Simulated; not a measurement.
Relaxation of BMe2(NH2) (C2H8BN) with RKS PBE0-D4/def2-SVP.

```sh
$ dft run in.yaml --threads 2 --pin off --events-out ev --progress --plain --max-ram 4352MiB
```

```yaml
crystal:
  periodic: [false, false, false]
  atoms:
    - {symbol: B, position_ang: [-0.092700, -0.163590, 0.003480]}
    - {symbol: C, position_ang: [1.494950, -0.179180, 0.058100]}
    - {symbol: C, position_ang: [-0.893300, 1.208630, -0.040140]}
    - {symbol: N, position_ang: [-0.790740, -1.359470, -0.015460]}
    - {symbol: H, position_ang: [1.918910, -1.170640, -0.085610]}
    - {symbol: H, position_ang: [1.847800, 0.185630, 1.021340]}
    - {symbol: H, position_ang: [1.928460, 0.476830, -0.693550]}
    - {symbol: H, position_ang: [-1.936190, 1.102440, 0.251440]}
    - {symbol: H, position_ang: [-0.885510, 1.614410, -1.050990]}
    - {symbol: H, position_ang: [-0.445630, 1.965860, 0.599020]}
    - {symbol: H, position_ang: [-0.350800, -2.264440, -0.006280]}
    - {symbol: H, position_ang: [-1.795250, -1.416480, -0.041350]}
basis:
  gaussian: {orbitals: def2-SVP}
hamiltonian: {xc: pbe0, dispersion: d4}
scf: {omitted_lower_state_checks: [starts]}
output: {orbitals: {seedname: orbitals}}
relax: {f_tol: 0.02, max_steps: 100}
```

Hardware: 2 threads of Arm Neoverse V2 on a shared host. Wall time 16 s.

Positions (Å) and forces (eV/Å) at steps 1, 2, 3, 4, 5, 6, 7, 10 of 10:

```xyz
12
step=1 energy=-4364.2456 eV
B    -0.093   -0.164    0.003    0.411    0.702    0.008
C     1.495   -0.179    0.058   -0.595   -0.160   -0.087
C    -0.893    1.209   -0.040    0.198   -0.558    0.117
N    -0.791   -1.359   -0.015   -0.247   -0.405    0.000
H     1.919   -1.171   -0.086    0.209   -0.455   -0.058
H     1.848    0.186    1.021    0.119    0.221    0.460
H     1.928    0.477   -0.694    0.168    0.347   -0.344
H    -1.936    1.102    0.251   -0.484   -0.043    0.112
H    -0.886    1.614   -1.051    0.064    0.180   -0.486
H    -0.446    1.966    0.599    0.243    0.337    0.281
H    -0.351   -2.264   -0.006    0.181   -0.210   -0.008
H    -1.795   -1.416   -0.041   -0.267    0.043    0.007
12
step=2 energy=-4364.2764 eV
B    -0.093   -0.164    0.006    0.147    0.241   -0.013
C     1.492   -0.180    0.053   -0.192   -0.064   -0.047
C    -0.891    1.207   -0.036    0.041   -0.191    0.056
N    -0.796   -1.369   -0.012   -0.141   -0.211    0.009
H     1.931   -1.178   -0.081    0.055   -0.091   -0.007
H     1.840    0.208    1.021    0.034    0.065    0.111
H     1.918    0.484   -0.712    0.054    0.089   -0.083
H    -1.953    1.106    0.229   -0.098    0.006    0.009
H    -0.847    1.625   -1.054    0.032    0.049   -0.105
H    -0.444    1.961    0.625    0.050    0.091    0.069
H    -0.350   -2.276   -0.019    0.062   -0.019    0.009
H    -1.805   -1.424   -0.020   -0.044    0.035   -0.008
12
step=3 energy=-4364.2804 eV
B    -0.095   -0.167    0.005   -0.009   -0.015    0.010
C     1.488   -0.180    0.042    0.010   -0.001    0.011
C    -0.889    1.204   -0.029   -0.033    0.012   -0.042
N    -0.801   -1.377   -0.006   -0.022   -0.028    0.006
H     1.938   -1.179   -0.077   -0.010    0.035    0.004
H     1.837    0.232    1.006    0.000   -0.010   -0.032
H     1.908    0.480   -0.736   -0.008   -0.022    0.020
H    -1.965    1.108    0.194    0.061    0.014   -0.016
H    -0.801    1.645   -1.041    0.000   -0.005    0.064
H    -0.457    1.946    0.663   -0.023   -0.034   -0.024
H    -0.352   -2.283   -0.001    0.010    0.034   -0.014
H    -1.812   -1.430   -0.020    0.025    0.020    0.014
12
step=4 energy=-4364.2826 eV
B    -0.097   -0.168    0.004   -0.002    0.002   -0.001
C     1.486   -0.181    0.032    0.002    0.002   -0.001
C    -0.891    1.202   -0.031    0.002    0.001    0.003
N    -0.801   -1.377    0.005    0.006    0.010    0.004
H     1.935   -1.182   -0.068   -0.004    0.006    0.001
H     1.844    0.252    0.982    0.002    0.002    0.000
H     1.902    0.461   -0.763    0.000   -0.001   -0.005
H    -1.975    1.102    0.135    0.006   -0.001   -0.006
H    -0.750    1.683   -1.015    0.006    0.005   -0.001
H    -0.496    1.916    0.710   -0.004   -0.002    0.005
H    -0.347   -2.281    0.007   -0.002   -0.014    0.000
H    -1.811   -1.428    0.003   -0.011   -0.010    0.000
12
step=5 energy=-4364.2793 eV rejected
B    -0.100   -0.170    0.001    0.024    0.020   -0.007
C     1.483   -0.180    0.007    0.031    0.015    0.013
C    -0.893    1.200   -0.031   -0.018    0.314   -0.033
N    -0.802   -1.381    0.027    0.055    0.070   -0.001
H     1.929   -1.186   -0.051    0.003    0.001    0.002
H     1.861    0.300    0.928   -0.009   -0.006   -0.019
H     1.887    0.419   -0.828   -0.020   -0.016    0.017
H    -1.995    1.090    0.007    0.227    0.054   -0.009
H    -0.635    1.768   -0.955   -0.105   -0.167    0.295
H    -0.580    1.849    0.818   -0.117   -0.187   -0.258
H    -0.341   -2.280    0.051   -0.033   -0.048   -0.012
H    -1.812   -1.429    0.027   -0.038   -0.049    0.012
12
step=6 energy=-4364.2835 eV
B    -0.098   -0.169    0.002   -0.008   -0.010    0.010
C     1.485   -0.180    0.021    0.021    0.007   -0.008
C    -0.891    1.202   -0.031   -0.019    0.076   -0.007
N    -0.802   -1.380    0.016    0.020    0.032   -0.005
H     1.934   -1.183   -0.053   -0.003    0.014    0.002
H     1.852    0.282    0.956   -0.010   -0.010   -0.024
H     1.894    0.438   -0.797   -0.006   -0.015    0.015
H    -1.984    1.097    0.073    0.061    0.010   -0.009
H    -0.694    1.724   -0.986   -0.015   -0.040    0.079
H    -0.536    1.884    0.762   -0.030   -0.048   -0.055
H    -0.347   -2.283    0.015   -0.014   -0.003    0.013
H    -1.813   -1.431    0.023    0.005   -0.012   -0.010
12
step=7 energy=-4364.2836 eV
B    -0.099   -0.169    0.004    0.004    0.007   -0.032
C     1.485   -0.180    0.014    0.008    0.009    0.034
C    -0.892    1.201   -0.028   -0.005    0.091   -0.023
N    -0.802   -1.379    0.018    0.012    0.008    0.012
H     1.933   -1.185   -0.050   -0.002    0.002    0.000
H     1.858    0.292    0.940    0.005    0.000   -0.009
H     1.890    0.425   -0.814   -0.012   -0.007    0.004
H    -1.988    1.095    0.047    0.062    0.009   -0.003
H    -0.671    1.742   -0.968   -0.021   -0.042    0.084
H    -0.557    1.870    0.787   -0.033   -0.056   -0.064
H    -0.346   -2.282    0.042   -0.017   -0.007   -0.023
H    -1.812   -1.431    0.009   -0.001   -0.016    0.020
12
step=10 energy=-4364.2848 eV
B    -0.098   -0.169    0.001    0.004    0.004    0.007
C     1.485   -0.180    0.007    0.016    0.006   -0.002
C    -0.891    1.202   -0.024    0.001    0.018    0.002
N    -0.802   -1.379    0.022   -0.008   -0.012   -0.004
H     1.932   -1.187   -0.006   -0.003    0.013    0.000
H     1.867    0.345    0.901   -0.007   -0.009   -0.018
H     1.881    0.378   -0.859   -0.006   -0.011    0.015
H    -1.988    1.093   -0.007    0.013    0.005   -0.001
H    -0.624    1.781   -0.926   -0.008   -0.010    0.018
H    -0.600    1.832    0.834   -0.008   -0.012   -0.019
H    -0.349   -2.284    0.034    0.006    0.003    0.004
H    -1.812   -1.432    0.025    0.000    0.006   -0.003
```
